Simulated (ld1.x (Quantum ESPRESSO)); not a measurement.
# Scattering properties, PAW potential for Cf

- Element: Cf (Z = 98)
- Generator: ld1.x (Quantum ESPRESSO) 7.5
- Type: PAW
- Functional: PW91
- Relativity: fully relativistic
- Frozen core: [Rn]
- Valence charge: 12
- Reference configuration: 5f9 6d1 7s2 7p0
- Partial waves: 7s (bound): rcut 3.10, rcutus 3.35 bohr; 7s channel at 0.7 Ry: rcut 3.10, rcutus 3.35 bohr; 7p (bound, empty): rcut 3.10, rcutus 4.20 bohr; 7p channel at 0.4 Ry: rcut 3.10, rcutus 4.20 bohr; 6d (bound): rcut 1.90, rcutus 2.50 bohr; 6d channel at 1.25 Ry: rcut 1.90, rcutus 2.50 bohr; 5f (bound): rcut 1.40, rcutus 1.65 bohr; 5f channel at 0.05 Ry: rcut 1.40, rcutus 1.65 bohr
- Local potential: all-electron potential smoothed inside 2.90 bohr (lloc = -2)
- Core correction: Bessel-smoothed model core inside 1.65 bohr
- Augmentation charge: BESSEL, radius 1.50 bohr

Open shells are filled in proportion to 2j + 1 (rel_dist='average').

The phase is arctan(r·u′/u) with u = r·R(r), unwrapped; energies in Ry, scanned from -3 to 5 Ry. A pole is an energy at which the radial function vanishes at the test radius. The pseudo phase is shifted by a multiple of π to meet the all-electron one at the reference energy, and phase errors are pseudo minus all-electron; the curves can meet again beyond the range given. Levels narrower than the energy grid can be missing from the lists of poles.

**Question.** For each channel, where are the poles, and over which energies does the pseudopotential scatter like the atom?

**Answer.**

```
channel  radius (bohr)  reference energy (Ry)  poles, all-electron      poles, pseudo  unbroken range about the reference energy with phases within 0.05 rad  phase error 1 Ry above the reference energy (rad)
      s           4.58                  -0.35          -0.02, 2.63  -0.02, 2.52, 3.08                                                              below 2.8                                             +0.000
   d3/2           4.58                  -0.17          -0.04, 1.92        -0.04, 1.92                                                        the whole range                                             +0.000
   d5/2           4.58                  -0.12           0.04, 2.03         0.04, 2.03                                                        the whole range                                             +0.000
   f5/2           4.58                  -0.67           1.45, 3.94         1.46, 4.05                                                              below 2.4                                             +0.000
   f7/2           4.58                  -0.54           1.48, 3.99         1.48, 4.11                                                              below 2.4                                             +0.000
```

The ghost test of this file was not conclusive.

Phases in the d3/2 channel:

```json
{"E (Ry)": "-3.00", "all-electron": "1.443", "pseudo": "1.443"}
{"E (Ry)": "-2.52", "all-electron": "1.431", "pseudo": "1.431"}
{"E (Ry)": "-2.04", "all-electron": "1.415", "pseudo": "1.415"}
{"E (Ry)": "-1.56", "all-electron": "1.391", "pseudo": "1.391"}
{"E (Ry)": "-1.08", "all-electron": "1.351", "pseudo": "1.351"}
{"E (Ry)": "-0.60", "all-electron": "1.247", "pseudo": "1.247"}
{"E (Ry)": "-0.12", "all-electron": "-1.343", "pseudo": "-1.343"}
{"E (Ry)": "0.36", "all-electron": "-1.915", "pseudo": "-1.915"}
{"E (Ry)": "0.84", "all-electron": "-3.557", "pseudo": "-3.556"}
{"E (Ry)": "1.32", "all-electron": "-4.537", "pseudo": "-4.537"}
{"E (Ry)": "1.80", "all-electron": "-4.689", "pseudo": "-4.689"}
{"E (Ry)": "2.28", "all-electron": "-4.773", "pseudo": "-4.773"}
{"E (Ry)": "2.76", "all-electron": "-4.880", "pseudo": "-4.879"}
{"E (Ry)": "3.24", "all-electron": "-5.300", "pseudo": "-5.298"}
{"E (Ry)": "3.72", "all-electron": "-7.473", "pseudo": "-7.471"}
{"E (Ry)": "4.20", "all-electron": "-7.729", "pseudo": "-7.729"}
{"E (Ry)": "4.68", "all-electron": "-7.804", "pseudo": "-7.804"}
```

The calculation behind this needed 3.5 s (wall time) on one thread (processor not recorded).
